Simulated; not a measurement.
Question: Isoelectronic series with 16 electrons, each ion in its NIST ground configuration. All-electron calculation, non-relativistic Kohn-Sham, PBE, spin-polarised, spherical densities, point nucleus; open shells are filled with parallel spins first (spin-orbit coupling, left out, can overturn this in heavy ions). Program: a radial shooting solver on a logarithmic mesh with Libxc functionals. Total energies (hartree) and mean radii <r> (bohr):

ion    configuration  E (hartree)  3p down   3p up  3s down   3s up
S       [Ne] 3s2 3p4   -397.94603    2.119   2.043    1.708   1.695
Cr8+    [Ne] 3s2 3p4  -1021.73172   0.8343  0.8300   0.8234  0.8201
Ge16+   [Ne] 3s2 3p4  -1944.82338   0.5381  0.5366   0.5494  0.5479
Zr24+   [Ne] 3s2 3p4  -3166.74864   0.3988  0.3980   0.4133  0.4124
Cd32+   [Ne] 3s2 3p4  -4687.41069   0.3171  0.3166   0.3316  0.3310
Ba40+   [Ne] 3s2 3p4   -6506.7757   0.2634  0.2630   0.2769  0.2765
Gd48+   [Ne] 3s2 3p4   -8624.8287   0.2252  0.2250   0.2378  0.2375
Hf56+   [Ne] 3s2 3p4  -11041.5618   0.1968  0.1966   0.2083  0.2081
Hg64+   [Ne] 3s2 3p4  -13756.9708   0.1747  0.1746   0.1854  0.1852
Ra72+   [Ne] 3s2 3p4  -16771.0530   0.1571  0.1570   0.1670  0.1669
Rf88+   [Ne] 3s2 3p4  -23695.2305   0.1308  0.1307   0.1394  0.1393

Estimate the row of Cm80+ ([Ne] 3s2 3p4).

Answer: E (hartree) -20083.8066; 3p down 0.1427; 3p up 0.1427; 3s down 0.1520; 3s up 0.1518.

Run times: 12 timed runs behind this took 0.13 to 0.14 s of wall time each (median 0.13 s), on one thread (processor not recorded).
